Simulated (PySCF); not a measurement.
PySCF input file for C4H7F, SMILES C=C(F)CC, HF/def2-TZVP. The structure is a stationary point at TPSSh-D3(BJ)/def2-SVP. Other conformers were not sampled.

```python
import numpy as np
from pyscf import gto, scf, dft, lo
from pyscf.data import radii
from pyscf.prop.polarizability import rks as pol

mol = gto.M(
    atom='''
    C     1.68611354   -0.74056138   -0.19973533
    C     0.60981206    0.02663497   -0.01692188
    F     0.57390593    0.88371521    1.03140922
    C    -0.64496055    0.08379492   -0.83024534
    C    -1.90012294   -0.25640181   -0.01536379
    H     2.53834785   -0.68002905    0.47877599
    H     1.72476105   -1.43681308   -1.03754629
    H    -0.53768543   -0.59857564   -1.68676993
    H    -0.74187408    1.10553208   -1.23945172
    H    -1.99771019    0.42220218    0.84492996
    H    -2.80371315   -0.15857308   -0.63581969
    H    -1.85233196   -1.28798068    0.36679682
    ''',
    basis='def2-TZVP',
    charge=0,
    spin=0,
    max_memory=1600,
    verbose=4,
)
mf = scf.RHF(mol).density_fit(auxbasis='def2-universal-jkfit')
mf.conv_tol = 1e-10
mf.max_cycle = 100
mf.kernel()
mf.analyze()

# [left out here: the lines that compute and print the populations, bond orders and multipoles]
```

Log of the run:

```
[...]
MO #130 energy= 3.22852274664451   occ= 0
MO #131 energy= 3.26023906929483   occ= 0
MO #132 energy= 3.33874075704509   occ= 0
MO #133 energy= 3.35680084709803   occ= 0
MO #134 energy= 3.36748042094578   occ= 0
MO #135 energy= 3.37761486183595   occ= 0
MO #136 energy= 3.40334659198262   occ= 0
MO #137 energy= 3.45013086089619   occ= 0
MO #138 energy= 3.47836818906099   occ= 0
MO #139 energy= 3.50364438231581   occ= 0
MO #140 energy= 3.52806748835537   occ= 0
MO #141 energy= 3.54458193639605   occ= 0
MO #142 energy= 3.57241529223299   occ= 0
MO #143 energy= 3.5862910780256    occ= 0
MO #144 energy= 3.59777364174598   occ= 0
MO #145 energy= 3.61567128291172   occ= 0
MO #146 energy= 3.65086821666446   occ= 0
MO #147 energy= 3.66282155416314   occ= 0
MO #148 energy= 3.67303435692411   occ= 0
MO #149 energy= 3.76054689566655   occ= 0
MO #150 energy= 3.79124091398178   occ= 0
MO #151 energy= 3.8344418062351    occ= 0
MO #152 energy= 3.85763094764143   occ= 0
MO #153 energy= 3.89300720300836   occ= 0
MO #154 energy= 3.93410034830728   occ= 0
MO #155 energy= 3.95262407991833   occ= 0
MO #156 energy= 4.06486210437446   occ= 0
MO #157 energy= 4.10726574196351   occ= 0
MO #158 energy= 4.13591852203046   occ= 0
MO #159 energy= 4.17625465148357   occ= 0
MO #160 energy= 4.21267535191427   occ= 0
MO #161 energy= 4.2761091750258    occ= 0
MO #162 energy= 4.28515222974073   occ= 0
MO #163 energy= 4.35565010789702   occ= 0
MO #164 energy= 4.37806782931485   occ= 0
MO #165 energy= 4.41257746916366   occ= 0
MO #166 energy= 4.46457592470805   occ= 0
MO #167 energy= 4.52091974976616   occ= 0
MO #168 energy= 4.63928574042323   occ= 0
MO #169 energy= 4.68839883380184   occ= 0
MO #170 energy= 4.7926726289199    occ= 0
MO #171 energy= 4.82425301513107   occ= 0
MO #172 energy= 4.86035180896959   occ= 0
MO #173 energy= 4.89145219102812   occ= 0
MO #174 energy= 4.92538099746537   occ= 0
MO #175 energy= 4.98658567307154   occ= 0
MO #176 energy= 5.0906243984206    occ= 0
MO #177 energy= 5.18399004324972   occ= 0
MO #178 energy= 5.3025375079327    occ= 0
MO #179 energy= 5.38399536607657   occ= 0
MO #180 energy= 5.80921962909033   occ= 0
MO #181 energy= 7.40942090400641   occ= 0
MO #182 energy= 7.41665682275736   occ= 0
MO #183 energy= 7.51618270433347   occ= 0
MO #184 energy= 7.57018836120839   occ= 0
MO #185 energy= 7.75591534348622   occ= 0
MO #186 energy= 7.90807604416566   occ= 0
MO #187 energy= 7.99058543201334   occ= 0
MO #188 energy= 8.9819756329394    occ= 0
MO #189 energy= 9.08966057504171   occ= 0
MO #190 energy= 9.3761445149635    occ= 0
MO #191 energy= 9.5438783863923    occ= 0
MO #192 energy= 9.62010888995562   occ= 0
MO #193 energy= 23.2862564482739   occ= 0
MO #194 energy= 23.3736401519503   occ= 0
MO #195 energy= 23.5317668774133   occ= 0
MO #196 energy= 23.9263785159282   occ= 0
MO #197 energy= 59.0984488447808   occ= 0
 ** Mulliken pop on meta-lowdin orthogonal AOs  **
 ** Mulliken pop  **
pop of  0 C 1s            1.99999
pop of  0 C 2s            1.01078
pop of  0 C 3s            0.00383
pop of  0 C 4s            0.00094
pop of  0 C 5s            0.00013
pop of  0 C 2px           1.07346
pop of  0 C 2py           1.08390
pop of  0 C 2pz           1.10780
pop of  0 C 3px           0.00611
pop of  0 C 3py           0.00795
pop of  0 C 3pz           0.00602
pop of  0 C 4px           0.00082
pop of  0 C 4py           0.00057
pop of  0 C 4pz           0.00059
pop of  0 C 3dxy          0.00298
pop of  0 C 3dyz          0.00220
pop of  0 C 3dz^2         0.00139
pop of  0 C 3dxz          0.00248
pop of  0 C 3dx2-y2       0.00220
pop of  0 C 4dxy          0.00005
pop of  0 C 4dyz          0.00020
pop of  0 C 4dz^2         0.00006
pop of  0 C 4dxz          0.00030
pop of  0 C 4dx2-y2       0.00029
pop of  0 C 4f-3          0.00045
pop of  0 C 4f-2          0.00023
pop of  0 C 4f-1          0.00048
pop of  0 C 4f+0          0.00020
pop of  0 C 4f+1          0.00028
pop of  0 C 4f+2          0.00066
pop of  0 C 4f+3          0.00035
pop of  1 C 1s            1.99999
pop of  1 C 2s            0.93031
pop of  1 C 3s            0.00572
pop of  1 C 4s            0.00025
pop of  1 C 5s            0.00023
pop of  1 C 2px           1.04113
pop of  1 C 2py           0.85020
pop of  1 C 2pz           0.77491
pop of  1 C 3px           0.00500
pop of  1 C 3py           0.00544
pop of  1 C 3pz           0.00647
pop of  1 C 4px           0.00035
pop of  1 C 4py           0.00031
pop of  1 C 4pz           0.00020
pop of  1 C 3dxy          0.00280
pop of  1 C 3dyz          0.00189
pop of  1 C 3dz^2         0.00314
pop of  1 C 3dxz          0.00417
pop of  1 C 3dx2-y2       0.00440
pop of  1 C 4dxy          0.00025
pop of  1 C 4dyz          0.00050
pop of  1 C 4dz^2         0.00038
pop of  1 C 4dxz          0.00031
pop of  1 C 4dx2-y2       0.00041
pop of  1 C 4f-3          0.00060
pop of  1 C 4f-2          0.00045
pop of  1 C 4f-1          0.00058
pop of  1 C 4f+0          0.00037
pop of  1 C 4f+1          0.00030
pop of  1 C 4f+2          0.00064
pop of  1 C 4f+3          0.00035
pop of  2 F 1s            1.99999
pop of  2 F 2s            1.83324
pop of  2 F 3s            0.00350
pop of  2 F 4s            0.00070
pop of  2 F 5s            0.00001
pop of  2 F 2px           1.96691
pop of  2 F 2py           1.79331
pop of  2 F 2pz           1.72015
pop of  2 F 3px           0.00430
pop of  2 F 3py           0.00201
pop of  2 F 3pz           0.00166
pop of  2 F 4px           0.00093
pop of  2 F 4py           0.00101
pop of  2 F 4pz           0.00103
pop of  2 F 3dxy          0.00047
pop of  2 F 3dyz          0.00361
pop of  2 F 3dz^2         0.00171
pop of  2 F 3dxz          0.00069
pop of  2 F 3dx2-y2       0.00089
pop of  2 F 4dxy          0.00007
pop of  2 F 4dyz          0.00033
pop of  2 F 4dz^2         0.00016
pop of  2 F 4dxz          0.00008
pop of  2 F 4dx2-y2       0.00007
pop of  2 F 4f-3          0.00002
pop of  2 F 4f-2          0.00004
pop of  2 F 4f-1          0.00014
pop of  2 F 4f+0          0.00004
pop of  2 F 4f+1          0.00002
pop of  2 F 4f+2          0.00009
pop of  2 F 4f+3          0.00001
pop of  3 C 1s            1.99999
pop of  3 C 2s            0.99888
pop of  3 C 3s            0.00260
pop of  3 C 4s            0.00097
pop of  3 C 5s            0.00005
pop of  3 C 2px           0.99045
pop of  3 C 2py           1.09967
pop of  3 C 2pz           1.04670
pop of  3 C 3px           0.00325
pop of  3 C 3py           0.00287
pop of  3 C 3pz           0.00328
pop of  3 C 4px           0.00029
pop of  3 C 4py           0.00069
pop of  3 C 4pz           0.00063
pop of  3 C 3dxy          0.00052
pop of  3 C 3dyz          0.00210
pop of  3 C 3dz^2         0.00062
pop of  3 C 3dxz          0.00311
pop of  3 C 3dx2-y2       0.00283
pop of  3 C 4dxy          0.00028
pop of  3 C 4dyz          0.00035
pop of  3 C 4dz^2         0.00033
pop of  3 C 4dxz          0.00026
pop of  3 C 4dx2-y2       0.00031
pop of  3 C 4f-3          0.00027
pop of  3 C 4f-2          0.00012
pop of  3 C 4f-1          0.00036
pop of  3 C 4f+0          0.00011
pop of  3 C 4f+1          0.00008
pop of  3 C 4f+2          0.00156
pop of  3 C 4f+3          0.00009
pop of  4 C 1s            1.99999
pop of  4 C 2s            1.02748
pop of  4 C 3s            0.00225
pop of  4 C 4s            0.00132
pop of  4 C 5s            0.00003
pop of  4 C 2px           1.03690
pop of  4 C 2py           1.10308
pop of  4 C 2pz           1.08117
pop of  4 C 3px           0.00273
pop of  4 C 3py           0.00215
pop of  4 C 3pz           0.00231
pop of  4 C 4px           0.00033
pop of  4 C 4py           0.00046
pop of  4 C 4pz           0.00041
pop of  4 C 3dxy          0.00035
pop of  4 C 3dyz          0.00205
pop of  4 C 3dz^2         0.00057
pop of  4 C 3dxz          0.00244
pop of  4 C 3dx2-y2       0.00248
pop of  4 C 4dxy          0.00011
pop of  4 C 4dyz          0.00025
pop of  4 C 4dz^2         0.00019
pop of  4 C 4dxz          0.00032
pop of  4 C 4dx2-y2       0.00031
pop of  4 C 4f-3          0.00027
pop of  4 C 4f-2          0.00005
pop of  4 C 4f-1          0.00035
pop of  4 C 4f+0          0.00006
pop of  4 C 4f+1          0.00004
pop of  4 C 4f+2          0.00154
pop of  4 C 4f+3          0.00003
pop of  5 H 1s            0.86715
pop of  5 H 2s            0.00627
pop of  5 H 3s            0.00215
pop of  5 H 2px           0.00087
pop of  5 H 2py           0.00013
pop of  5 H 2pz           0.00057
pop of  6 H 1s            0.87184
pop of  6 H 2s            0.00547
pop of  6 H 3s            0.00200
pop of  6 H 2px           0.00013
pop of  6 H 2py           0.00069
pop of  6 H 2pz           0.00083
pop of  7 H 1s            0.89305
pop of  7 H 2s            0.00442
pop of  7 H 3s            0.00185
pop of  7 H 2px           0.00004
pop of  7 H 2py           0.00046
pop of  7 H 2pz           0.00091
pop of  8 H 1s            0.89105
pop of  8 H 2s            0.00486
pop of  8 H 3s            0.00200
pop of  8 H 2px           0.00007
pop of  8 H 2py           0.00110
pop of  8 H 2pz           0.00024
pop of  9 H 1s            0.88978
pop of  9 H 2s            0.00460
pop of  9 H 3s            0.00190
pop of  9 H 2px           0.00004
pop of  9 H 2py           0.00046
pop of  9 H 2pz           0.00084
pop of  10 H 1s           0.89776
pop of  10 H 2s           0.00434
pop of  10 H 3s           0.00172
pop of  10 H 2px          0.00094
pop of  10 H 2py          0.00001
pop of  10 H 2pz          0.00034
pop of  11 H 1s           0.89905
pop of  11 H 2s           0.00439
pop of  11 H 3s           0.00179
pop of  11 H 2px          0.00001
pop of  11 H 2py          0.00112
pop of  11 H 2pz          0.00019
 [note: PySCF takes these on meta-Lowdin orbitals]
 ** Mulliken atomic charges  **
charge of    0C =     -0.31771
charge of    1C =      0.35795
charge of    2F =     -0.33719
charge of    3C =     -0.16359
charge of    4C =     -0.27199
charge of    5H =      0.12285
charge of    6H =      0.11903
charge of    7H =      0.09926
charge of    8H =      0.10068
charge of    9H =      0.10238
charge of   10H =      0.09488
charge of   11H =      0.09345
Dipole moment(X, Y, Z, Debye): -0.63649, -0.83171, -1.37379
Mulliken charges [-0.332   0.2382 -0.2869 -0.1131 -0.3208  0.1447  0.1383  0.0983  0.0982
  0.1214  0.1105  0.1032] spin [0. 0. 0. 0. 0. 0. 0. 0. 0. 0. 0. 0.]
lowdin charges [-0.2075 -0.2737  0.1168 -0.2356 -0.2784  0.1267  0.1273  0.1393  0.1398
  0.1181  0.1128  0.1143] spin [0. 0. 0. 0. 0. 0. 0. 0. 0. 0. 0. 0.]
meta_lowdin charges [-0.3177  0.358  -0.3372 -0.1636 -0.272   0.1229  0.119   0.0993  0.1007
  0.1024  0.0949  0.0935] spin [0. 0. 0. 0. 0. 0. 0. 0. 0. 0. 0. 0.]
IAO charges [-0.3738  0.3646 -0.343  -0.2269 -0.3558  0.1528  0.1471  0.1282  0.1301
  0.1312  0.1234  0.1221] spin [0. 0. 0. 0. 0. 0. 0. 0. 0. 0. 0. 0.]
bond order C1-C2: Mayer 1.952, Wiberg (Lowdin) 2.108
bond order C1-F3: Mayer 0.001, Wiberg (Lowdin) 0.148
bond order C2-F3: Mayer 0.916, Wiberg (Lowdin) 1.618
bond order C1-C4: Mayer 0.014, Wiberg (Lowdin) 0.203
bond order C2-C4: Mayer 0.991, Wiberg (Lowdin) 1.193
bond order C2-C5: Mayer -0.011, Wiberg (Lowdin) 0.146
bond order C4-C5: Mayer 0.965, Wiberg (Lowdin) 1.255
bond order C1-H6: Mayer 0.967, Wiberg (Lowdin) 0.891
bond order C2-H6: Mayer -0.002, Wiberg (Lowdin) 0.121
bond order C1-H7: Mayer 0.959, Wiberg (Lowdin) 0.887
bond order C2-H7: Mayer 0.003, Wiberg (Lowdin) 0.122
bond order C4-H8: Mayer 0.983, Wiberg (Lowdin) 0.844
bond order C4-H9: Mayer 0.969, Wiberg (Lowdin) 0.839
bond order C5-H10: Mayer 0.983, Wiberg (Lowdin) 0.911
bond order C5-H11: Mayer 0.985, Wiberg (Lowdin) 0.913
bond order C5-H12: Mayer 0.981, Wiberg (Lowdin) 0.913
dipole / D [-0.6365 -0.8317 -1.3738] traceless quadrupole (Buckingham) / D A [[ 1.94   -2.3672  0.5168]
 [-2.3672 -1.0277 -0.1404]
 [ 0.5168 -0.1404 -0.9123]]
ESP charges [-0.7701  0.3478 -0.2163  0.015  -0.1857  0.286   0.2577  0.0418  0.0425
  0.0675  0.0503  0.0634]
Isotropic polarizability 48.6046695492
Polarizability anisotropy 16.7910172938
 [note: both in bohr^3. PySCF takes this anisotropy from the diagonal elements only, so it depends on the orientation; the off-diagonal elements here (xy -8.10, xz -0.12, yz 2.11) make the true anisotropy larger]
```

The calculation finished and met its thresholds.
